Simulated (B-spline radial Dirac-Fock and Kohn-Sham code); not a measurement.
Level of theory: ΔSCF Dirac-Fock with Breit, self-energy and vacuum polarisation, finite nucleus, configuration average; a radial B-spline solver. Free atoms and ions in their tabulated ground configurations, energies from the vacuum level.

Question: Order these levels by binding energy, lowest first.
A. Pa²⁺ 6p3/2
B. Th²⁺ 5f
C. Ac⁺ 6p1/2
D. Sn⁺ 4d5/2
E. Cm⁺ 5f
F. U⁺ 6p3/2

Answer: B (17.03 eV), E (18.39 eV), F (32.58 eV), C (36.69 eV), A (37.46 eV), D (40.01 eV).

Question: Order these levels by binding energy, lowest first.
A. Tm⁴⁺ 2s
B. Es⁺ 3p3/2
C. Ho⁴⁺ 2p3/2
D. No²⁺ 3p1/2
E. Nd⁺ 2p1/2
F. Sg⁺ 3d3/2

Answer: B (5280.9 eV), F (5651.9 eV), E (6733.6 eV), D (7258.6 eV), C (8133.1 eV), A (10183.5 eV).

Values without a named source are computed, but for edge energies of neutral atoms, which are taken from tables.
